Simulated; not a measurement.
Relaxation of [boroxine]+ (intended: bonds 3 B–H, 6 B–O; bond B1-H7 stretched by 0.5 A). Method: PBE0/def2-TZVP, unrestricted.

Input:
```yaml
crystal:
  periodic: [false, false, false]
  atoms:
    - { symbol: B, position_ang: [-0.6013, 1.1331, 0.2382] }
    - { symbol: O, position_ang: [-1.3166, -0.0224, 0.2043] }
    - { symbol: B, position_ang: [-0.6908, -1.2063, -0.0363] }
    - { symbol: O, position_ang: [0.6509, -1.2299, -0.2634] }
    - { symbol: B, position_ang: [1.366, -0.0724, -0.2444] }
    - { symbol: O, position_ang: [0.7398, 1.1067, 0.0143] }
    - { symbol: H, position_ang: [-1.3631, 2.5824, 0.5648] }
    - { symbol: H, position_ang: [-1.3043, -2.2013, -0.039] }
    - { symbol: H, position_ang: [2.5191, -0.0897, -0.4387] }
basis:
  gaussian: { orbitals: def2-TZVP }
hamiltonian:
  xc: pbe0
total_charge: 1
magnetization:
  spin_polarized: true
  initial_magnetization: 1
relax:
  f_tol: 0.004
  max_steps: 150
  escape_saddle: false
```

Output:

```
[...]
these checks for a lower state are left out or cut short: starts, cluster_reference, orbital_swaps, neighbouring_geometries, increment
integrals: 0.11 GiB planned
1092 factors; their error is unknown
mean field: 1.33 GiB planned
mean field -8208.51154945 eV, -301.6572355135 hartree, gradient 1.2e-5 eV, S^2 0.755713; 0 other end points of the search recorded, 0 dependent functions left out
the calculation of the forces begins
reference -8208.51158319 eV, -301.6572367533 hartree; 21, 20 occupied and 183, 184 virtual orbitals, 1092 factors
relax step  21: F+E_penalty+E_count = -8208.51154945 eV  Δ(F+E_penalty+E_count) = -8.279e-3 eV  max|allowed force component| = 2.057e-1 eV/Å  Δτ_max = 0.0248 Å  (48 SCF iters, accepted)
these checks for a lower state are left out or cut short: starts, cluster_reference, orbital_swaps, neighbouring_geometries, increment
integrals: 0.11 GiB planned
1092 factors; their error is unknown
mean field: 1.33 GiB planned
mean field -8208.51927683 eV, -301.6575194894 hartree, gradient 4.3e-5 eV, S^2 0.755790; 0 other end points of the search recorded, 0 dependent functions left out
the calculation of the forces begins
reference -8208.51931063 eV, -301.6575207314 hartree; 21, 20 occupied and 183, 184 virtual orbitals, 1092 factors
relax step  22: F+E_penalty+E_count = -8208.51927683 eV  Δ(F+E_penalty+E_count) = -7.727e-3 eV  max|allowed force component| = 2.283e-1 eV/Å  Δτ_max = 0.0218 Å  (44 SCF iters, accepted)
these checks for a lower state are left out or cut short: starts, cluster_reference, orbital_swaps, neighbouring_geometries, increment
integrals: 0.11 GiB planned
1092 factors; their error is unknown
mean field: 1.33 GiB planned
mean field -8208.49981746 eV, -301.6568043705 hartree, gradient 6.3e-5 eV, S^2 0.756002; 0 other end points of the search recorded, 0 dependent functions left out
the calculation of the forces begins
reference -8208.49985133 eV, -301.6568056153 hartree; 21, 20 occupied and 183, 184 virtual orbitals, 1092 factors
relax step  23: F+E_penalty+E_count = -8208.49981746 eV  Δ(F+E_penalty+E_count) = +1.946e-2 eV  max|allowed force component| = 6.716e-1 eV/Å  Δτ_max = 0.1094 Å  (47 SCF iters, rejected (line search))
these checks for a lower state are left out or cut short: starts, cluster_reference, orbital_swaps, neighbouring_geometries, increment
integrals: 0.11 GiB planned
1092 factors; their error is unknown
mean field: 1.33 GiB planned
mean field evaluation 192: about -8208.5294 eV, gradient 2.1e-5 eV
mean field -8208.52944487 eV, -301.6578931579 hartree, gradient 3.0e-5 eV, S^2 0.755856; 0 other end points of the search recorded, 0 dependent functions left out
the calculation of the forces begins
reference -8208.52947865 eV, -301.6578943994 hartree; 21, 20 occupied and 183, 184 virtual orbitals, 1092 factors
relax step  24: F+E_penalty+E_count = -8208.52944487 eV  Δ(F+E_penalty+E_count) = -1.017e-2 eV  max|allowed force component| = 2.719e-1 eV/Å  Δτ_max = 0.0293 Å  (47 SCF iters, accepted)
these checks for a lower state are left out or cut short: starts, cluster_reference, orbital_swaps, neighbouring_geometries, increment
integrals: 0.11 GiB planned
1092 factors; their error is unknown
mean field: 1.33 GiB planned
mean field -8208.53554455 eV, -301.6581173169 hartree, gradient 6.5e-5 eV, S^2 0.755911; 0 other end points of the search recorded, 0 dependent functions left out
the calculation of the forces begins
reference -8208.53557833 eV, -301.6581185583 hartree; 21, 20 occupied and 183, 184 virtual orbitals, 1092 factors
relax step  25: F+E_penalty+E_count = -8208.53554455 eV  Δ(F+E_penalty+E_count) = -6.100e-3 eV  max|allowed force component| = 1.687e-1 eV/Å  Δτ_max = 0.0296 Å  (44 SCF iters, accepted)
these checks for a lower state are left out or cut short: starts, cluster_reference, orbital_swaps, neighbouring_geometries, increment
integrals: 0.11 GiB planned
1092 factors; their error is unknown
mean field: 1.33 GiB planned
mean field -8208.53660145 eV, -301.6581561572 hartree, gradient 2.1e-5 eV, S^2 0.755868; 0 other end points of the search recorded, 0 dependent functions left out
the calculation of the forces begins
reference -8208.53663519 eV, -301.6581573974 hartree; 21, 20 occupied and 183, 184 virtual orbitals, 1092 factors
relax step  26: F+E_penalty+E_count = -8208.53660145 eV  Δ(F+E_penalty+E_count) = -1.057e-3 eV  max|allowed force component| = 9.756e-2 eV/Å  Δτ_max = 0.0081 Å  (46 SCF iters, accepted)
these checks for a lower state are left out or cut short: starts, cluster_reference, orbital_swaps, neighbouring_geometries, increment
integrals: 0.11 GiB planned
1092 factors; their error is unknown
mean field: 1.33 GiB planned
mean field -8208.53685767 eV, -301.6581655732 hartree, gradient 2.1e-5 eV, S^2 0.755887; 0 other end points of the search recorded, 0 dependent functions left out
the calculation of the forces begins
reference -8208.53689142 eV, -301.6581668136 hartree; 21, 20 occupied and 183, 184 virtual orbitals, 1092 factors
relax step  27: F+E_penalty+E_count = -8208.53685767 eV  Δ(F+E_penalty+E_count) = -2.562e-4 eV  max|allowed force component| = 1.654e-2 eV/Å  Δτ_max = 0.0041 Å  (44 SCF iters, accepted)
these checks for a lower state are left out or cut short: starts, cluster_reference, orbital_swaps, neighbouring_geometries, increment
integrals: 0.11 GiB planned
1092 factors; their error is unknown
mean field: 1.32 GiB planned
mean field -8208.53687783 eV, -301.6581663140 hartree, gradient 2.4e-5 eV, S^2 0.755890; 0 other end points of the search recorded, 0 dependent functions left out
the calculation of the forces begins
reference -8208.53691158 eV, -301.6581675544 hartree; 21, 20 occupied and 183, 184 virtual orbitals, 1092 factors
relax step  28: F+E_penalty+E_count = -8208.53687783 eV  Δ(F+E_penalty+E_count) = -2.016e-5 eV  max|allowed force component| = 5.777e-3 eV/Å  Δτ_max = 0.0018 Å  (37 SCF iters, accepted)
these checks for a lower state are left out or cut short: starts, cluster_reference, orbital_swaps, neighbouring_geometries, increment
integrals: 0.11 GiB planned
1092 factors; their error is unknown
mean field: 1.33 GiB planned
mean field evaluation 224: about -8208.5234 eV, gradient 1.8e-1 eV
mean field -8208.53688189 eV, -301.6581664633 hartree, gradient 1.3e-5 eV, S^2 0.755888; 0 other end points of the search recorded, 0 dependent functions left out
the calculation of the forces begins
reference -8208.53691564 eV, -301.6581677037 hartree; 21, 20 occupied and 183, 184 virtual orbitals, 1092 factors
relax step  29: F+E_penalty+E_count = -8208.53688189 eV  Δ(F+E_penalty+E_count) = -4.063e-6 eV  max|allowed force component| = 4.344e-3 eV/Å  Δτ_max = 0.0007 Å  (38 SCF iters, accepted)
these checks for a lower state are left out or cut short: starts, cluster_reference, orbital_swaps, neighbouring_geometries, increment
integrals: 0.11 GiB planned
1092 factors; their error is unknown
mean field: 1.33 GiB planned
mean field -8208.53688349 eV, -301.6581665221 hartree, gradient 5.8e-5 eV, S^2 0.755888; 0 other end points of the search recorded, 0 dependent functions left out
the calculation of the forces begins
reference -8208.53691724 eV, -301.6581677625 hartree; 21, 20 occupied and 183, 184 virtual orbitals, 1092 factors
relax step  30: F+E_penalty+E_count = -8208.53688349 eV  Δ(F+E_penalty+E_count) = -1.599e-6 eV  max|allowed force component| = 8.203e-4 eV/Å  Δτ_max = 0.0003 Å  (31 SCF iters, accepted)
integrals: 0.11 GiB planned
1092 factors; their error is unknown
mean field: 1.33 GiB planned
mean field evaluation 256: about -8208.5369 eV, gradient 2.5e-5 eV
mean field -8208.53688349 eV, -301.6581665221 hartree, gradient 5.8e-5 eV, S^2 0.755888; 3 other end points of the search recorded, 0 dependent functions left out
the calculation of the forces begins
reference -8208.53691724 eV, -301.6581677625 hartree; 21, 20 occupied and 183, 184 virtual orbitals, 1092 factors
Total energy: -8208.53691724 eV, -301.6581677625 hartree
Atom 0 at    -0.585853     1.222510     0.251112 Å, force     0.000623     0.000692     0.000694 eV/Å
Atom 1 at    -1.234926     0.017680     0.211113 Å, force     0.000098     0.000527     0.000467 eV/Å
Atom 2 at    -0.785920    -1.271497    -0.023886 Å, force    -0.000619    -0.000286    -0.000225 eV/Å
Atom 3 at     0.571167    -1.090221    -0.234096 Å, force     0.000787    -0.000561     0.000599 eV/Å
Atom 4 at     1.359324     0.029281    -0.228287 Å, force     0.000381     0.000334    -0.000351 eV/Å
Atom 5 at     0.761546     1.232191     0.023051 Å, force    -0.000820     0.000183     0.000022 eV/Å
Atom 6 at    -1.217942     2.216735     0.483418 Å, force    -0.000143    -0.000154    -0.000539 eV/Å
Atom 7 at    -1.403084    -2.270726    -0.040818 Å, force    -0.000373    -0.000623    -0.000452 eV/Å
Atom 8 at     2.535387    -0.085753    -0.441807 Å, force     0.000066    -0.000113    -0.000215 eV/Å
Dipole moment:    -0.118835    -0.192533    -0.003084 e Å
```

Vibrations at the relaxed geometry, end of the output:

```
Atom 0 at    -0.585853     1.222510     0.251112 Å, force     0.000571     0.000648     0.000698 eV/Å
Atom 1 at    -1.234926     0.017680     0.211113 Å, force     0.000203     0.000472     0.000437 eV/Å
Atom 2 at    -0.785920    -1.271497    -0.023886 Å, force    -0.000562    -0.000195    -0.000218 eV/Å
Atom 3 at     0.571167    -1.090221    -0.234096 Å, force     0.000641    -0.000573     0.000619 eV/Å
Atom 4 at     1.359324     0.029281    -0.228287 Å, force     0.000548     0.000161    -0.000401 eV/Å
Atom 5 at     0.761546     1.232191     0.023051 Å, force    -0.000940     0.000385     0.000069 eV/Å
Atom 6 at    -1.217942     2.216735     0.483418 Å, force    -0.000128    -0.000158    -0.000542 eV/Å
Atom 7 at    -1.403084    -2.270726    -0.040819 Å, force    -0.000373    -0.000620    -0.000450 eV/Å
Atom 8 at     2.535387    -0.085753    -0.441807 Å, force     0.000041    -0.000119    -0.000212 eV/Å
Dipole moment:    -0.118837    -0.192532    -0.003084 e Å
Vibrations: 146.56 258.73 316.50 361.04 467.82 648.23 816.20 830.21 838.87 848.28 892.62 898.07 920.36 997.81 1082.26 1185.43 1261.18 1301.76 2493.38 2544.66 2836.08 cm⁻¹, zero-point energy 1.360481 eV
```

Outcome: the intended bonds are there; minimum. <S²> = 0.76. Bonds are judged by distance (1.2 times the sum of covalent radii, 1.32 for bridging hydrogen, 1.5 where pieces are held stiffly; atoms across a flat four-ring of two O, N, S or halogen bridges, and doubly bridged s-block atoms, are not joined).
